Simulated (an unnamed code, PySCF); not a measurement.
Al(H)(Me)2(OH2) (C₂H₉AlO), SMILES O.[CH3][AlH][CH3] (of its parts, which are bonded in the computed structure), neutral, multiplicity 1.

Geometry: ωB97X-D3(BJ)/def2-SVP. The structure was generated by enumeration; whether it is a known compound was not checked.

Vertical ionisation energy (IE) and electron affinity (EA) in eV. Rows of orbital energies are one-electron estimates. Where ΔSCF, EOM or ADC give a negative EA the extra electron is unbound and the value depends on the basis.

```tsv
level	IE	EA
−ε(HOMO), −ε(LUMO), ωB97X/def2-TZVP (PySCF)	9.47	-1.70
−ε(HOMO), −ε(LUMO), PBE/def2-TZVP (PySCF)	5.78	1.31
ΔSCF, PBE0/def2-SVPD (unnamed code), final states of multiplicity 2 and 2	9.12	-0.55
ΔSCF, PBE/def2-SVPD (unnamed code), final states of multiplicity 2 and 2	…	…
```

Task: Some entries are withheld; supply them. (An estimate is asked for; the answer gives what the named calculation found.)

Result: 
- ΔSCF, PBE/def2-SVPD (unnamed code), final states of multiplicity 2 and 2, IE: 8.84
- ΔSCF, PBE/def2-SVPD (unnamed code), final states of multiplicity 2 and 2, EA: -0.41

Task: What vertical singlet–triplet gap does ΔSCF give with PBE0/def2-SVPD (unnamed code) and with PBE/def2-SVPD (unnamed code)? (The exact figures need the calculation; the answer reports its results.)

Result: 5.73 and 5.20 eV (triplet above singlet where positive).
